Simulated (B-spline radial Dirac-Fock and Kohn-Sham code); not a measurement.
# Binding energies of Fr²⁵⁺ at several levels of theory

System: francium as Fr²⁵⁺ in the configuration [Kr] 4d10 4f14 5s2.

The density-functional columns are spherical, spin-unpolarised Dirac-Kohn-Sham results without Breit or QED terms: −ε is minus the orbital energy of the initial state and ΔSCF the difference of two total energies. The reference in the last column comes from ΔSCF Dirac-Fock with Breit, self-energy and vacuum polarisation, finite nucleus, configuration average. All numbers are from a radial finite-basis atomic code, in eV; a selection of levels is shown. The Kohn-Sham columns are given as differences from the reference. For the 1s level of heavy atoms much of the gap between ΔSCF and the reference is the Breit and QED part, -605.2 eV here; for other levels the error of the functional can be larger.

| level | LDA −ε − DF | LDA ΔSCF − DF | Dirac-Fock |
| --- | --- | --- | --- |
| K (1s) | -120.3 | +597.9 | 101812.9 |
| L1 (2s) | -192.9 | -45.5 | 19315.4 |
| L2 (2p1/2) | -127.7 | +60.4 | 18577.9 |
| L3 (2p3/2) | -158.2 | -4.8 | 15700.3 |
| M1 (3s) | -117.9 | -65.2 | 5310.2 |
| M2 (3p1/2) | -95.0 | -38.7 | 4978.6 |
| M3 (3p3/2) | -95.6 | -45.1 | 4317.8 |
| M4 (3d3/2) | -72.4 | -13.6 | 3789.9 |
| M5 (3d5/2) | -74.8 | -18.1 | 3654.0 |
| N1 (4s) | -69.2 | -40.3 | 1789.9 |
| N2 (4p1/2) | -58.4 | -29.5 | 1641.6 |
| N3 (4p3/2) | -57.8 | -30.6 | 1470.3 |
| N4 (4d3/2) | -44.2 | -17.0 | 1232.7 |
| N5 (4d5/2) | -44.3 | -17.5 | 1200.5 |
| N6 (4f5/2) | -26.2 | +1.1 | 888.6 |
| N7 (4f7/2) | -26.6 | +0.5 | 880.8 |
| O1 (5s) | -5.5 | +11.0 | 789.1 |

For the outermost level NIST gives 810 ± 40 eV (theoretical); the differences from it are LDA −ε -26.38, LDA ΔSCF -9.91, Dirac-Fock -20.91 eV.

Values without a named source are computed, but for edge energies of neutral atoms, which are taken from tables.
